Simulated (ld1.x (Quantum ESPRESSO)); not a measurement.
**Building the PAW potential for Po (LDA (PZ), fully relativistic).**

| Property | Result |
| --- | --- |
| Element | Po (Z = 84) |
| Generator | ld1.x (Quantum ESPRESSO) 7.5 |
| Type | PAW |
| Functional | LDA (PZ) |
| Relativity | fully relativistic |
| Frozen core | [Xe] 4f14 5d10 |
| Valence charge | 6 |
| Reference configuration | 6s2 6p3.75 (charge +0.25) |
| Partial waves | 6s (bound): rcut 1.30, rcutus 1.80 bohr; 6s channel at -0.7 Ry: rcut 1.30, rcutus 1.80 bohr; 6p (bound): rcut 2.20, rcutus 2.60 bohr; 6p channel at 0.5 Ry: rcut 2.20, rcutus 2.60 bohr; 6d channel at 0.3 Ry: rcut 1.95, rcutus 2.30 bohr; 6d channel at 0.85 Ry: rcut 1.95, rcutus 2.30 bohr |
| Local potential | all-electron potential smoothed inside 2.15 bohr (lloc = -2) |
| Core correction | Bessel-smoothed model core inside 1.15 bohr |
| Augmentation charge | BESSEL, radius 0.95 bohr |

Open shells are filled in proportion to 2j + 1 (rel_dist='average').

All-electron outer shells of the reference configuration (LDA (PZ), scalar-relativistic, ld1.x):

```json
{"shell": "5d", "level (eV)": "-35.34", "outermost node (bohr)": "0.50", "outermost maximum (bohr)": "0.99"}
{"shell": "6s", "level (eV)": "-19.12", "outermost node (bohr)": "0.96", "outermost maximum (bohr)": "1.79"}
{"shell": "6p", "level (eV)": "-7.57", "outermost node (bohr)": "1.11", "outermost maximum (bohr)": "2.27"}
```

Is a potential produced?

No. ld1.x (Quantum ESPRESSO) 7.5 stopped with "new_paw_hamiltonian: negative rho": the spherical valence density built from the smooth waves and the augmentation charge turned negative at some radius.

Run time: the calculation behind this lasted 0.86 s of wall time on one thread (processor not recorded).
